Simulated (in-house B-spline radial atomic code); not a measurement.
Whole-atom quantities along the 41-electron series, configuration [Kr] 4d5. Breit and QED terms are first order and not part of the total energy; the density at the nucleus is averaged over the nuclear charge. Computed with an all-electron radial atomic-structure program (B-spline basis): Dirac-Hartree-Fock, average of the configuration, finite nuclei.

For ions that NIST doesn't list, the configuration is carried over from the isoelectronic series.

| ion | Z | E/Z² (Eh) | Σ<r²> (bohr²) | n(0)/Z³ (bohr⁻³) | Lamb diamagnetic shielding (ppm) | repulsion over attraction | Breit energy (eV) | vacuum polarisation (eV) | Dirac less non-relativistic energy (Eh) |
| --- | --- | --- | --- | --- | --- | --- | --- | --- | --- |
| Rf63+ | 104 | -3.275 | 1.3026 | 12.96 | 15240 | 0.065879 | 1512.97 | -466.19 | -4332.26 |
| Db64+ | 105 | -3.2915 | 1.2675 | 13.715 | 15529.5 | 0.064947 | 1568.23 | -497.39 | -4546.27 |
| Sg65+ | 106 | -3.3082 | 1.2337 | 14.524 | 15826.9 | 0.06402 | 1625.31 | -530.82 | -4769.93 |
| Bh66+ | 107 | -3.3252 | 1.2011 | 15.391 | 16132.7 | 0.063098 | 1684.26 | -566.67 | -5003.72 |
| Hs67+ | 108 | ? | ? | ? | ? | ? | ? | ? | ? |
| Mt68+ | 109 | -3.3601 | 1.1391 | 17.239 | 16770.3 | 0.061273 | 1808.06 | -645.97 | -5502.85 |
| Ds69+ | 110 | -3.3781 | 1.1097 | 18.235 | 17103.2 | 0.060367 | 1873.08 | -689.87 | -5769.26 |
| Rg70+ | 111 | -3.3964 | 1.0813 | 19.393 | 17448 | 0.059461 | 1940.44 | -737.57 | -6048.65 |
| Cn71+ | 112 | -3.4151 | 1.0538 | 20.58 | 17803.1 | 0.058561 | 2010.07 | -788.51 | -6340.31 |
| Fl73+ | 114 | -3.4536 | 1.0013 | 23.246 | 18549.9 | 0.056767 | 2156.82 | -902.4 | -6964.67 |
| Mc74+ | 115 | ? | ? | ? | ? | ? | ? | ? | ? |
| Lv75+ | 116 | -3.4939 | 0.95219 | 26.382 | 19351.3 | 0.054978 | 2314.45 | -1034.94 | -7648.82 |
| Ts76+ | 117 | ? | ? | ? | ? | ? | ? | ? | ? |
| Og77+ | 118 | -3.5363 | 0.90601 | 30.062 | 20214.8 | 0.053192 | 2484.16 | -1189.5 | -8399.09 |

Question: Fill in the row of Hs67+.

Answer: E/Z² (Eh): -3.3426; Σ<r²> (bohr²): 1.1696; n(0)/Z³ (bohr⁻³): 16.352; Lamb diamagnetic shielding (ppm): 16447.9; repulsion over attraction: 0.06218; Breit energy (eV): 1745.22; vacuum polarisation (eV): -605.31; Dirac less non-relativistic energy (Eh): -5248.38.

Question: Fill in the row of Mc74+.

Answer: E/Z² (Eh): -3.4736; Σ<r²> (bohr²): 0.97638; n(0)/Z³ (bohr⁻³): 24.794; Lamb diamagnetic shielding (ppm): 18944.1; repulsion over attraction: 0.05587; Breit energy (eV): 2234.26; vacuum polarisation (eV): -966.45; Dirac less non-relativistic energy (Eh): -7299.33.

Question: Fill in the row of Ts76+.

Answer: E/Z² (Eh): -3.5149; Σ<r²> (bohr²): 0.92875; n(0)/Z³ (bohr⁻³): 28.152; Lamb diamagnetic shielding (ppm): 19774.8; repulsion over attraction: 0.054085; Breit energy (eV): 2397.72; vacuum polarisation (eV): -1109.25; Dirac less non-relativistic energy (Eh): -8015.29.

Question: With what power of Z does the column «Σ<r²> (bohr²)» change over this range?

Answer: A fit of the logarithm of its size against log Z from Z = 104 to 118 has slope -2.87. Unscreened non-relativistic hydrogenic orbitals would give -2.

Timing: 28 timed runs behind this took 0.04 to 0.93 s of wall time each (median 0.34 s), on one thread (processor not recorded).
